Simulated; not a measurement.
The numbers below are computed, except where a source is named.
All-electron atom: Kr2+ in [Ar] 3d10 4s2 4p4.

Level of theory: scalar-relativistic Kohn-Sham, r2SCAN, spin-unpolarised, spherical densities, finite nucleus; meta-GGA in the generalised Kohn-Sham scheme; Fermi nuclear charge, rms radius 4.1884 fm (a radial shooting solver on a logarithmic mesh with Libxc functionals).

Energy parts (hartree):
total: -2789.24771
kinetic: 2853.20471
electron-nucleus: -6696.52572
Hartree: 1150.15430
exchange-correlation: -96.08100

Orbitals (lengths in bohr, moments of r in powers of bohr; r(90%) holds 90 % of the orbital's charge):
[
 {"orbital": "1s", "occ.": "2", "eigenvalue (hartree)": "-522.5950", "<r^2>": "0.002320", "r(90%)": "0.0742", "<r^4>": "0.00001389"},
 {"orbital": "2s", "occ.": "2", "eigenvalue (hartree)": "-70.00248", "<r^2>": "0.03964", "r(90%)": "0.283", "<r^4>": "0.002720"},
 {"orbital": "2p", "occ.": "6", "eigenvalue (hartree)": "-61.92284", "<r^2>": "0.03137", "r(90%)": "0.261", "<r^4>": "0.001973"},
 {"orbital": "3s", "occ.": "2", "eigenvalue (hartree)": "-10.88028", "<r^2>": "0.3215", "r(90%)": "0.786", "<r^4>": "0.1633"},
 {"orbital": "3p", "occ.": "6", "eigenvalue (hartree)": "-8.27616", "<r^2>": "0.3404", "r(90%)": "0.821", "<r^4>": "0.1947"},
 {"orbital": "3d", "occ.": "10", "eigenvalue (hartree)": "-3.98383", "<r^2>": "0.3782", "r(90%)": "0.906", "<r^4>": "0.3033"},
 {"orbital": "4s", "occ.": "2", "eigenvalue (hartree)": "-1.72761", "<r^2>": "2.584", "r(90%)": "2.22", "<r^4>": "10.27"},
 {"orbital": "4p", "occ.": "4", "eigenvalue (hartree)": "-1.15283", "<r^2>": "3.436", "r(90%)": "2.58", "<r^4>": "18.79"}
]

The highest occupied level is 4p at -31.370 eV. Summed over all electrons, <r^2> = 25.65 bohr^2, which gives a Langevin (diamagnetic) susceptibility term of -20.3 x 10^-6 cm^3/mol.

The calculation behind this took 0.11 s of wall time on one thread (processor not recorded).
